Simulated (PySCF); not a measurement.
CH₅S, charge +3, singlet, at a GFN2-xTB geometry of the parent state (a state made from the parent by changing its charge); BLYP/pcseg-1 in PySCF.

PySCF was given this input:
```python
from pyscf import gto, scf, dft

mol = gto.M(
    atom='''
C    -1.13733988   -0.15488493    0.31956678
S     0.57631004    0.06030404   -0.26311906
H    -1.76532359    0.54315093   -0.22980945
H    -1.44558655   -1.16978631    0.07792438
H    -1.21784394    0.02192839    1.38740599
H     0.83830333    1.23610769    0.35754640
H     1.19352933   -0.66695567    0.69943691
''',
    basis='pcseg-1',
    charge=3,
    verbose=4,
)

mf = dft.RKS(mol)
mf.xc = 'blyp'
mf.kernel()
mf.analyze()
```

The log (banner, timings and long lists left out):

```
PySCF version 2.14.0

[INPUT] verbose = 4
[INPUT] num. atoms = 7
[INPUT] num. electrons = 24
[INPUT] charge = 3
[INPUT] spin (= nelec alpha-beta = 2S) = 0
[INPUT] symmetry False subgroup None
[INPUT] Mole.unit = angstrom
[INPUT] Symbol           X                Y                Z      unit          X                Y                Z       unit  Magmom
[...]
nuclear repulsion = 64.5811833958327
number of shells = 16
number of NR pGTOs = 104
number of NR cGTOs = 57
basis = pcseg-1
ecp = {}

******** <class 'pyscf.dft.rks.RKS'> ********
method = RKS
initial guess = minao
damping factor = 0
level_shift factor = 0
DIIS = <class 'pyscf.scf.diis.CDIIS'>
diis_start_cycle = 1
diis_space = 8
diis_damp = 0
SCF conv_tol = 1e-09
SCF conv_tol_grad = None
SCF max_cycles = 50
direct_scf = True
direct_scf_tol = 1e-13
XC library pyscf.dft.libxc version 7.1.2
    S. Lehtola, C. Steigemann, M. J. T. Oliveira, and M. A. L. Marques,  SoftwareX 7, 1–5 (2018)
XC functionals = blyp
    A. D. Becke,  Phys. Rev. A 38, 3098 (1988)
    C. Lee, W. Yang, and R. G. Parr,  Phys. Rev. B 37, 785 (1988)
    B. Miehlich, A. Savin, H. Stoll, and H. Preuss,  Chem. Phys. Lett. 157, 200 (1989)
radial grids:
    Treutler-Ahlrichs [JCP 102, 346 (1995); DOI:10.1063/1.469408] (M4) radial grids

becke partition: Becke, JCP 88, 2547 (1988); DOI:10.1063/1.454033
pruning grids: <function nwchem_prune>
grids dens level: 3
symmetrized grids: False
atomic radii adjust function: <function treutler_atomic_radii_adjust>
small_rho_cutoff = 0
Set gradient conv threshold to 3.16228e-05
Initial guess from minao.
tot grids = 82040
init E= -439.231430861518
[...]
cycle= 1 E= -436.962517943719  delta_E= 2.27  |g|= 0.766  |ddm|= 2.58
[...]
cycle= 2 E= -435.963891309503  delta_E= 0.999  |g|= 1.66  |ddm|= 3.44
[...]
cycle= 3 E= -437.17909360313  delta_E= -1.22  |g|= 0.367  |ddm|= 2.68
[...]
cycle= 4 E= -436.945448783792  delta_E= 0.234  |g|= 0.648  |ddm|= 2.01
[...]
cycle= 5 E= -437.161028742816  delta_E= -0.216  |g|= 0.409  |ddm|= 2.24
[...]
cycle= 6 E= -437.217081638767  delta_E= -0.0561  |g|=  0.2  |ddm|= 0.289
[...]
cycle= 7 E= -436.966396963565  delta_E= 0.251  |g|= 0.614  |ddm|= 2.16
[...]
cycle= 8 E= -436.966221154881  delta_E= 0.000176  |g|= 0.613  |ddm|= 0.00747
[...]
cycle= 9 E= -436.953214524591  delta_E= 0.013  |g|= 0.632  |ddm|= 0.0358
[...]
cycle= 10 E= -436.954179615002  delta_E= -0.000965  |g|= 0.63  |ddm|= 0.00376
[...]
cycle= 11 E= -436.954479536168  delta_E= -0.0003  |g|= 0.628  |ddm|= 0.0091
[...]
[...]
cycle= 33 E= -437.196799911063  delta_E= -0.0216  |g|= 0.266  |ddm|= 1.95
[...]
cycle= 34 E= -437.223805372177  delta_E= -0.027  |g|= 0.144  |ddm|= 0.462
[...]
cycle= 35 E= -437.231553502309  delta_E= -0.00775  |g|= 0.0824  |ddm|= 0.332

WARN: HOMO -1.16196085885826 == LUMO -1.16134665723978

cycle= 36 E= -437.191875703974  delta_E= 0.0397  |g|= 0.258  |ddm|= 0.985
[...]
cycle= 37 E= -437.057950371649  delta_E= 0.134  |g|= 0.541  |ddm|= 2.02
[...]
cycle= 38 E= -437.073260272729  delta_E= -0.0153  |g|= 0.519  |ddm|= 0.0726
[...]
cycle= 39 E= -437.071908643994  delta_E= 0.00135  |g|= 0.521  |ddm|= 0.00953
[...]
cycle= 40 E= -437.080989237748  delta_E= -0.00908  |g|= 0.509  |ddm|= 0.0624
[...]
cycle= 41 E= -437.060049298202  delta_E= 0.0209  |g|= 0.539  |ddm|= 0.0979
[...]
cycle= 42 E= -437.044177448889  delta_E= 0.0159  |g|= 0.556  |ddm|= 0.153
[...]
cycle= 43 E= -437.133428383849  delta_E= -0.0893  |g|= 0.421  |ddm|= 0.585
[...]
cycle= 44 E= -437.133792404476  delta_E= -0.000364  |g|= 0.488  |ddm|= 1.73
[...]
cycle= 45 E= -437.202493218626  delta_E= -0.0687  |g|= 0.243  |ddm|= 1.17
[...]
cycle= 46 E= -437.221597807951  delta_E= -0.0191  |g|= 0.175  |ddm|= 1.04
[...]
cycle= 47 E= -437.223063608076  delta_E= -0.00147  |g|= 0.172  |ddm|= 0.371
[...]
cycle= 48 E= -436.979289687259  delta_E= 0.244  |g|= 0.607  |ddm|= 2.14
[...]
cycle= 49 E= -437.036668336731  delta_E= -0.0574  |g|= 0.549  |ddm|= 0.412
[...]
cycle= 50 E= -436.996934034245  delta_E= 0.0397  |g|= 0.586  |ddm|= 0.297
SCF not converged.
SCF energy = -436.996934034245
**** SCF Summaries ****
Total Energy =                        -436.996934034245214
Nuclear Repulsion Energy =              64.581183395832696
One-electron Energy =                 -709.841971835928121
Two-electron Energy =                  208.263854405850196
Two-electron Coulomb Energy =          240.209287048765731
DFT Exchange-Correlation Energy =      -31.945432642915542
HOMO-LUMO gap [eV] =                     0.097507714840611
**** MO energy ****
[...]
 ** Mulliken pop on meta-lowdin orthogonal AOs  **
 ** Mulliken pop  **
 ** Mulliken atomic charges  **
charge of    0C =      0.47817
charge of    1S =      0.42536
charge of    2H =      0.64347
charge of    3H =      0.50385
charge of    4H =      0.22747
charge of    5H =      0.33242
charge of    6H =      0.38926

WARN: System has nonzero charge 3; the dipole moment is origin-dependent.
Location of origin: [0. 0. 0.]

Dipole moment(X, Y, Z, Debye): -8.55677, -0.38511,  3.42639
```

The run did not converge; its last values are not results.
